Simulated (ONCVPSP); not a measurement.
thorium: one change to an ONCV potential, before and after

```
Element                 : thorium
Generator               : ONCVPSP 4.0.1
Type                    : optimised norm-conserving Vanderbilt (ONCV)
Functional              : PBE
Relativity              : scalar-relativistic
Frozen core             : [Xe] 4f14 5d10 6s2
Valence charge          : 10
Reference configuration : 6p6 6d2 7s2
Partial waves           : 7s: rc 3.50 bohr, ncon 5, nbas 10, qcut 1.7 1/bohr, 3 projectors, debl 2.7 Ha; 6p: rc 2.85 bohr, ncon 4, nbas 7, qcut 4.2 1/bohr, 2 projectors, debl 3 Ha; 6d: rc 3.55 bohr, ncon 4, nbas 8, qcut 4.1 1/bohr, 2 projectors, debl 2.2 Ha; f scattering state at 0.12 Ha: rc 2.75 bohr, ncon 4, nbas 8, qcut 4.1 1/bohr, 2 projectors, debl 3.7 Ha
Local potential         : polynomial inside 2.05 bohr (lpopt 5, dvloc0 2 Ha)
Core correction         : Teter function, fcfact 4.75, rcfact 1.3
```

In the f channel the program set the typed energies aside and used -0.140, 3.560 Ha.

All-electron outer shells of the reference configuration (PBE, scalar-relativistic, ld1.x):

```json
{"shell": "6p", "level (eV)": "-23.33", "outermost node (bohr)": "0.93", "outermost maximum (bohr)": "1.67"}
{"shell": "7s", "level (eV)": "-4.41", "outermost node (bohr)": "1.82", "outermost maximum (bohr)": "3.53"}
{"shell": "6d", "level (eV)": "-3.08", "outermost node (bohr)": "1.13", "outermost maximum (bohr)": "2.43"}
```

Change: core correction Teter function, fcfact 4.75, rcfact 1.7.

Cutoffs: the cutoffs (Ha) at which the residual kinetic energy of the hardest occupied pseudo-wave falls to 1 and 0.1 mHa per electron; they do not see the model core or the augmentation charge, which bear on the density cutoff. Errors are all-electron minus pseudo energies relative to the spin-unpolarised reference configuration.

Question: How do hardness, ghosts and transferability respond?

Answer: The potential gets neither clearly harder nor softer (4.6 Ha and 7.2 Ha → 4.6 Ha and 7.2 Ha); of the 4 tests that both files solve, the error grows in 4 and shrinks in 0 by more than 15 % and 0.3 meV (median size 27.9 → 93.6 meV); neither file shows a bound ghost. A model core, the more so a compact one, raises the density cutoff, which this test does not measure.

```tsv
quantity	base	changed
cutoff, loose	4.6 Ha	4.6 Ha
cutoff, tight	7.2 Ha	7.2 Ha
bound ghosts	none	none
GHOST(+) flags under 300 eV	s at 64.2 eV	s at 64.2 eV
error for 6p6 6d2 7s1, meV [ΔE 6.89 eV]	-5.5	-15
error for 6p6 6d2 7s0, meV [ΔE 19.07 eV]	-17	-104
error for 6p6 6d1 7s0, meV [ΔE 37.89 eV]	+38	-221
error for 6p6 6d3 7s0, meV [ΔE 7.80 eV]	-51	-83
s: phases at 3.56 bohr within 0.05 rad from the reference energy up to (Ha; the scan ends near 5)	1.4	1.4
p: phases at 2.89 bohr within 0.05 rad from the reference energy up to (Ha; the scan ends near 5)	3.8	3.8
d: phases at 3.60 bohr within 0.05 rad from the reference energy up to (Ha; the scan ends near 5)	3.1	3.1
f: phases at 2.78 bohr within 0.05 rad from the reference energy up to (Ha; the scan ends near 5)	0.2	0.2
rms error of d²Exc/dni dnj with the model core, mHa	0.52	2.48
```

Base: The cutoffs count occupied waves only; projector 2 of the f channel, the hardest unoccupied one, needs 48 Ha at the loose tolerance. Changed file: The cutoffs count occupied waves only; projector 2 of the f channel, the hardest unoccupied one, needs 48 Ha at the loose tolerance.

Cost: of two timed runs behind this, the shorter took 4.9 s of wall time and the longer 5 s, on one thread (processor not recorded).
